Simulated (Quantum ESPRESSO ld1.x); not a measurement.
Cf4+, 94 electrons, occupied as [Rn] 5f8 (the NIST ground configuration). Calculated with ld1.x of Quantum ESPRESSO 7.5: Dirac Kohn-Sham, PBEsol, spin-unpolarised, spherical densities, point nucleus; open shells fill j = l - 1/2 first.

Spin-orbit splittings of the eigenvalues, e(l+1/2) - e(l-1/2), with zeta = 2 splitting/(2l+1) and mean radii in bohr:

shell,occ.,splitting (eV),zeta (eV),<r> j=l-1/2,<r> j=l+1/2
2p,6,5271,3514,0.04099,0.05209
3p,6,1235,823.1,0.1250,0.1448
3d,10,240.5,96.20,0.1244,0.1301
4p,6,332.2,221.5,0.2858,0.3241
4d,10,59.52,23.81,0.3183,0.3294
4f,14,16.32,4.662,0.3132,0.3185
5p,6,84.79,56.53,0.6082,0.6885
5d,10,12.65,5.061,0.7551,0.7823
5f,8,1.842,0.5262,1.073,1.099
6p,6,14.87,9.913,1.398,1.613

Cost: the run behind this took 2.2 s (wall time) on one thread (processor not recorded).
